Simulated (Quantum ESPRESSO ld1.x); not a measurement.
Task: All-electron atom: Np78+ in [Ne] 3s2 3p3 (the NIST ground configuration). All-electron calculation, Dirac Kohn-Sham, LDA (Slater exchange, Perdew-Zunger correlation), spin-unpolarised, spherical densities, point nucleus; open shells are shared between the two j in proportion to 2j + 1. Program: ld1.x of Quantum ESPRESSO 7.5.

Spin-orbit splittings of the eigenvalues, e(l+1/2) - e(l-1/2), with zeta = 2 splitting/(2l+1) and mean radii in bohr:

shell  occ.  splitting (eV)  zeta (eV)  <r> j=l-1/2  <r> j=l+1/2
2p        6               ?          ?      0.04447      0.05453
3p        3            1122      747.7       0.1260       0.1412
3d        0           244.4      97.75       0.1199       0.1244

Estimate the 2p splitting.

Result: 4127 eV (zeta = 2751 eV).

Run time: the calculation behind this took 0.79 s of wall time on one thread (processor not recorded).
